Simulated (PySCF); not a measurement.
# `C[C@@H]1C[S@+](C)[GaH2-][S]1`, C₄H₁₁GaS₂

Molfile (atoms numbered from 1):
```
C4H11GaS2
     RDKit          3D

 18 18  0  0  0  0  0  0  0  0999 V2000
   -2.5787    0.0102    0.1805 C   0  0  0  0  0  0  0  0  0  0  0  0
   -1.1669   -0.4136   -0.1916 C   0  0  2  0  0  0  0  0  0  0  0  0
   -0.2531   -0.3363    1.0323 C   0  0  0  0  0  0  0  0  0  0  0  0
    1.5196   -0.6208    0.6836 S   0  0  0  0  0  0  0  0  0  0  0  0
    2.1602    1.0667    0.7930 C   0  0  0  0  0  0  0  0  0  0  0  0
    1.2890   -0.7116   -1.8326 Ga  0  0  0  0  0  4  0  0  0  0  0  0
   -0.5312    0.6196   -1.5655 S   0  0  0  0  0  0  0  0  0  0  0  0
   -2.9674   -0.5977    1.0137 H   0  0  0  0  0  0  0  0  0  0  0  0
   -2.6009    1.0693    0.4825 H   0  0  0  0  0  0  0  0  0  0  0  0
   -3.2533   -0.1103   -0.6784 H   0  0  0  0  0  0  0  0  0  0  0  0
   -1.1885   -1.4598   -0.5420 H   0  0  0  0  0  0  0  0  0  0  0  0
   -0.3222    0.6566    1.5018 H   0  0  0  0  0  0  0  0  0  0  0  0
   -0.5436   -1.0879    1.7835 H   0  0  0  0  0  0  0  0  0  0  0  0
    3.2065    1.0357    0.4613 H   0  0  0  0  0  0  0  0  0  0  0  0
    2.1130    1.4115    1.8349 H   0  0  0  0  0  0  0  0  0  0  0  0
    1.5728    1.7170    0.1286 H   0  0  0  0  0  0  0  0  0  0  0  0
    2.6005   -0.0141   -2.3392 H   0  0  0  0  0  0  0  0  0  0  0  0
    0.9376   -2.2316   -2.0303 H   0  0  0  0  0  0  0  0  0  0  0  0
  1  2  1  0
  2  3  1  0
  3  4  1  0
  4  5  1  6
  4  6  1  0
  6  7  1  0
  7  2  1  0
  1  8  1  0
  1  9  1  0
  1 10  1  0
  2 11  1  6
  3 12  1  0
  3 13  1  0
  5 14  1  0
  5 15  1  0
  5 16  1  0
  6 17  1  0
  6 18  1  0
M  CHG  2   4   1   6  -1
M  END
```

Method: PySCF 2.14.0, TDDFT wB97X-D/def2-SVPD circular dichroism and optical rotation, one conformer, gas phase. Geometry: PBE0-D3(BJ)/def2-SVP.

The calculation is non-relativistic, which matters for the atoms heavier than Zn.

(1) Draw the ECD and absorption spectra from the lowest 12 states, each a Gaussian of half-width 0.3 eV at 1/e height.

## Answers

(1) 
```tsv
E (eV)	λ (nm)	Δε (L mol⁻¹ cm⁻¹)	ε (L mol⁻¹ cm⁻¹)
5.03	246	+0.04	9.99
5.13	242	+0.03	31
5.23	237	-0.19	81.6
5.33	232	-1.08	184
5.43	228	-3.25	356
5.53	224	-6.86	589
5.63	220	-10.79	835
5.73	216	-12.75	1030
5.83	213	-10.83	1160
5.93	209	-5.43	1260
6.03	205	+0.35	1420
6.13	202	+2.53	1640
6.23	199	-1.26	1890
6.33	196	-10.26	2140
6.43	193	-21.47	2430
6.53	190	-31.80	2860
6.63	187	-39.80	3680
6.73	184	-45.49	5250
6.83	181	-48.34	7660
6.93	179	-45.29	10400
7.03	176	-32.69	12500
7.13	174	-11.91	13000
```
Δε uses R in velocity form, ε uses f in length form. Only the states computed contribute, so the short-wavelength end is incomplete.

The PySCF run behind this (18 atoms in its input) took 5.1 min (wall time) on one thread of Arm Neoverse V1, with a peak memory of 1.3 GiB. The host was shared, so the time is rough.
